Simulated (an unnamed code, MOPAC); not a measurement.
Species: BaCl, charge 0, multiplicity 2. SMILES: [Cl][Ba]
Geometry: optimised at B3LYP-D3(BJ)/def2-TZVP (unnamed code).

Wanted: vertical ionisation energy to the singlet, in eV. Conventions: LANL2DZ with its own core potentials from Na on; 6-31G* and kin with 6d, 5d where marked; def2 sets with scalar-relativistic core potentials past Kr; PM7 with its own dispersion and hydrogen-bond terms; each state is the SCF solution reached for its charge and spin; spin-orbit terms left out; open shells spin-unrestricted. First-principles rows: single points at B3LYP-D3(BJ) geometries (unnamed code). Semi-empirical rows: differences of heats of formation at the shared geometry for vertical values. The spin state of an ion or metal species was assumed, not searched.

| species | coefficient | E at B3LYP/6-31G* with LANL2DZ past Ar (unnamed code), Eh | E at B3LYP/def2-TZVPD (unnamed code), Eh | heat of formation at PM7 (MOPAC), kcal/mol |
|---|---|---|---|---|
| charge 1, singlet | +1 | -485.25878 | -485.61162 | 100.49 |
| charge 0, doublet | -1 | -485.46443 | -485.80094 | -33.60 |

 1 Eh = 27.2114 eV and 1 eV = 23.0605 kcal/mol.

Work the quantity out at each level.


- B3LYP/6-31G* with LANL2DZ past Ar: the sum of coefficient times E is 0.20565 Eh, or 5.596 eV. Result: 5.60 eV.
- B3LYP/def2-TZVPD: the sum of coefficient times E is 0.18932 Eh, or 5.152 eV. Result: 5.15 eV.
- PM7: the sum of coefficient times heat of formation is 134.09 kcal/mol, or 5.81 eV.
